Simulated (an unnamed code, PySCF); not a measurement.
C2H3AlFNO, SMILES [N](=C=O)[Al]([CH3])[F].

The structure is a stationary point at r2SCAN-D4/def2-SVP. The structure was generated by enumeration; whether it is a known compound was not checked. The values are those of a single conformer.

Vertical ionisation energy (IE) and electron affinity (EA) in eV. Rows of orbital energies are one-electron estimates. Where ΔSCF, EOM or ADC give a negative EA the extra electron is unbound and the value depends on the basis.

```json
[
 {"level": "−ε(HOMO), −ε(LUMO), ωB97X/def2-TZVP (PySCF)", "IE": "11.08", "EA": "-1.12"},
 {"level": "−ε(HOMO), −ε(LUMO), PBE/def2-TZVP (PySCF)", "IE": "7.31", "EA": "1.64"},
 {"level": "ΔSCF, PBE0/def2-SVPD (unnamed code), final states of multiplicity 2 and 2", "IE": "10.93", "EA": "-0.34"},
 {"level": "ΔSCF, PBE/def2-SVPD (unnamed code), final states of multiplicity 2 and 2", "IE": "10.51", "EA": "-0.21"}
]
```

Task: What vertical singlet–triplet gap does ΔSCF give with PBE0/def2-SVPD (unnamed code) and with PBE/def2-SVPD (unnamed code)? (The exact figures need the calculation; the answer reports its results.)

Result: 6.09 and 5.67 eV (triplet above singlet where positive).
